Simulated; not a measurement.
Cf4+, 94 electrons, occupied as [Rn] 5f8. Calculated with a radial shooting solver on a logarithmic mesh with Libxc functionals: Dirac Kohn-Sham, PBE, spin-unpolarised, spherical densities, point nucleus; open shells fill j = l - 1/2 first.

Normalised radial functions P(r) = r R(r) (large component), r in bohr:

```
   r/bohr * 6s1/2, o 5f7/2 (the largest magnitude, 1.08, reaches the edge; | marks zero, & curves that meet)
 0.001057                             o *
  0.00123                             o *
 0.001421                             o  *
 0.001641                             o  *
 0.001895                             o  *
 0.002206                             o  *
 0.002548                             o  *
 0.002942                             o  *
 0.003425                             o   *
 0.003956                             o   *
 0.004568                             o   *
 0.005276                             o   *
 0.006142                             o  *
 0.007093                             o  *
 0.008192                             o  *
 0.009461                             o *
  0.01101                             o*
  0.01272                             &
  0.01469                            *o
  0.01696                           * o
  0.01975                          *  o
  0.02281                         *   o
  0.02634                        *    o
  0.03067                        *    o
  0.03541                        *    o
   0.0409                        *    |o
  0.04723                          *  |o
  0.05499                            *|o
  0.06351                             | &
  0.07334                             |  o *
   0.0847                             |   o  *
  0.09861                             |     o *
   0.1139                             |      &
   0.1315                             |  *     o
   0.1531                            *|          o
   0.1768                       *     |            o
   0.2042                   *         |            o
   0.2358                   *         |            o
   0.2745                      *      |          o
   0.3171                            *|      o
   0.3662                             | o    *
   0.4229                         o   |            *
   0.4923                  o          |              *
   0.5686            o                |           *
   0.6566       o                     |  *
   0.7583    o                 *      |
   0.8828   o       *                 |
     1.02    &                        |
    1.177  *    o                     |
    1.371    *      o                 |
    1.583         *    o              |
    1.828               *  o          |
    2.111                    *o       |
    2.458                        &    |
    2.839                          o* |
    3.278                           o*|
    3.786                            o*
    4.408                             &
     5.09                             &
```

6s1/2: eigenvalue -99.429 eV, 5 radial nodes at r = 0.0136, 0.0571, 0.147, 0.322, 0.688 bohr, <r> = 1.27 bohr, 90 % of the charge inside 1.80 bohr. 5f7/2: eigenvalue -47.457 eV, 1 radial node at r = 0.388 bohr, <r> = 1.10 bohr, 90 % of the charge inside 1.72 bohr.

Run time: the calculation behind this took 0.29 s (wall time) on one thread of Arm Neoverse N1. The host was shared with other jobs, which can slow a run.
